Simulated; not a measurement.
A set of 12 reactions (substitution), with CCSD(T)/CBS values in kJ/mol:

| reaction | ΔE |
| --- | --- |
| `O[SiH](F)CS` + HCl → `O[SiH](F)CCl` + H₂S | 15.8 |
| `CCOC#N` + `N=C[SeH]` → `CC[Se]C=N` + `N#CO` | -33.9 |
| `CNC(O)F` + `[OH][GeH3]` → `OC(F)[O][GeH3]` + CH₃NH₂ | -2.9 |
| `N[CH2][Ga]([NH2])[OH]` + `O[SiH3]` → `NCO[SiH3]` + `[NH2][GaH][OH]` | 31.3 |
| `C=C=CCO` + `CNC` → `CN(C)CO` + `C=C=C` | -0.7 |
| `FC[SiH]1CC1` + `O[SiH2][SiH3]` → `FCO[SiH2][SiH3]` + `C1C[SiH2]1` | 26.8 |
| `B[SiH2][CH2][GeH3]` + `[SiH3]S` → `B[SiH2]CS[SiH3]` + GeH₄ | 51.9 |
| `C=C[Si](N)(O)O` + `CCCO` → `C=COCCC` + `N[SiH](O)O` | 47.6 |
| `F/C=C/Cl` + `CC=N` → `C/C=N\C=C\Cl` + H–F | -53.9 |
| `CC[O][Al]([F])[F]` + `CCO` → `CCOCC` + `[OH][Al]([F])[F]` | -18.3 |
| `CCCCBr` + HBr → `BrCBr` + `CCC` | 40.3 |
| `C[O][AlH][CH2]F` + `OC(F)[SiH3]` → `FCOC(F)[SiH3]` + `C[O][AlH2]` | 17.6 |

Gas-phase electronic energies from the program, PBE0-D4/def2-TZVP geometries. CCSD(T)/CBS is the MP2 limit (def2-TZVPP, def2-QZVPP) plus CCSD(T) − MP2 in def2-TZVPP, frozen cores. This one scheme is used for every species. Double bonds are as drawn, so ΔE can hold a change between cis and trans. Functionals use def2-TZVPP. B3LYP here is the variant with VWN-RPA as its local correlation; programs differ in this. For Br, Ga, Ge, Se outer-core shells are correlated without core-valence functions, which leaves a few kJ/mol of doubt a bond. Scalar relativity is left out up to krypton. Each species was taken in one conformer, which may not be the lowest.

(1) Give the mean, mean absolute and largest difference (level minus CCSD(T)/CBS, kJ/mol) for: r2SCAN-D4, PBE0-D4, B3LYP-D4, ωB97X-V, ωB97M-V, B2PLYP, r2SCAN, PBE0, B3LYP, HF/def2-QZVPP, SCS-MP2/def2-QZVPP, HF/CBS(def2), MP2/CBS(def2), CCSD/CBS(def2). (Best estimate.)

The largest T1 diagnostic in the set is 0.014, for `N#CO` (customary mark 0.02).

CCSD(T)/CBS is a level of theory with its own doubt, and the functionals carry their triple-zeta basis error, so these figures describe this set and don't rank the functionals.

Answers

(1) The program gave:
| level | mean | mean absolute | largest |
| --- | --- | --- | --- |
| r2SCAN-D4 | -2.1 | 4.1 | -10.0 |
| PBE0-D4 | -1.3 | 3.0 | -6.9 |
| B3LYP-D4 | -1.9 | 5.1 | -9.0 |
| ωB97X-V | -1.4 | 6.5 | 17.7 |
| ωB97M-V | -0.2 | 4.4 | 16.2 |
| B2PLYP | -1.3 | 4.5 | 8.7 |
| r2SCAN | -1.9 | 4.4 | -10.5 |
| PBE0 | -0.6 | 4.0 | -8.5 |
| B3LYP | -0.6 | 7.2 | 16.6 |
| HF/def2-QZVPP | -1.2 | 12.3 | 27.6 |
| SCS-MP2/def2-QZVPP | -1.0 | 1.4 | -4.3 |
| HF/CBS(def2) | -1.2 | 12.4 | -27.6 |
| MP2/CBS(def2) | -0.5 | 3.8 | -14.1 |
| CCSD/CBS(def2) | 1.0 | 1.4 | 4.9 |

Wall-clock times of runs on species here (2 to 16 atoms): PBE0-D4/def2-TZVPP single point (48 runs), 0.15 to 7 s each on 2 to 4 threads, plus one NVIDIA H100 GPU for 3 of the runs; B97M-V/def2-TZVPP single point (37 runs), 0.45 to 12 s each on 2 to 4 threads, plus one NVIDIA H100 GPU for one of the runs; CCSD(T)/def2-QZVPP single point (9 runs), 0.75 s to 1.9 min each on 2 to 4 threads, plus one NVIDIA H100 GPU for 2 of the runs; PBE0-D4/def2-TZVP vibrational analysis (37 runs), 1.2 s to 3.7 min each on 2 to 4 threads, plus one NVIDIA H100 GPU for one of the runs. They ran on various AMD EPYC, Arm Neoverse and Intel Xeon processors (where recorded). Some hosts and some GPUs were shared, and the program was a development build.
